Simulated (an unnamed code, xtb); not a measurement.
**C3H8O3Si: 5 structures ranked**

5 gas-phase structures of C3H8O3Si, from a drawn sample of its isomers (lower ones may exist). Each was relaxed with GFN2-xTB; where two conformers were screened, the lower at r2SCAN-D4/def2-SVP is listed:

A. `O[SiH]1OCCCO1`, a singlet
B. `CO[SiH2]OC(C)=O`, a singlet
C. `O[Si](O)(O)C1CC1`, a singlet
D. `CO[SiH]1OCCO1`, a singlet
E. `C[C@@H]1OCO[SiH2]O1`, a singlet

Which do you expect lowest at r2SCAN-D4/def2-SVP, and how would the others follow?

Calculated order at r2SCAN-D4/def2-SVP: C (0.0), A (1.5), D (20.3), B (24.3), E (37.6) kcal/mol.

Energies above the lowest of each column, in kcal/mol; the last columns are at PBE0-D3(BJ)/def2-SVP geometries and were run for some of them only (a dash: not run or not comparable):

| structure | GFN2-xTB | HF/STO-3G | r2SCAN-D4/def2-SVP | PBE0-D3(BJ)/def2-SVP | CCSD(T)/def2-SVP + ΔMP2/def2-TZVPP |
| --- | --- | --- | --- | --- | --- |
| C | 26.3 | 37.2 | 0.0 | 0.0 | 0.0 |
| A | 0.0 | 0.0 | 1.5 | 3.3 | 8.2 |
| D | 12.0 | 2.1 | 20.3 | 19.6 | 25.3 |
| B | 26.1 | 30.1 | 24.3 | – | – |
| E | 22.7 | 11.2 | 37.6 | – | – |

CCSD(T)/def2-SVP + ΔMP2/def2-TZVPP puts C lowest of those it was run on; GFN2-xTB picks A, HF/STO-3G picks A. Some further structures that were screened fall inside this span and aren't listed. Flexible structures stand in one conformer each, not always the lowest. Frequencies (GFN2-xTB) were run for A, C, D alone. The ΔMP2 step shifts differences by up to 6.1 kcal/mol, which makes them less sure. ΔMP2 is the change of the MP2 energy from the smaller to the larger basis.

Over these structures GFN2-xTB departs from r2SCAN-D4/def2-SVP by 10.7 kcal/mol on average once a common shift is removed. The r2SCAN-D4/def2-SVP energy: about 2.9 s on a shared host (unnamed code).

Hardware used for the timed runs behind this: 4 threads of Arm Neoverse N1. The machines were shared, and the unnamed code was a development build.
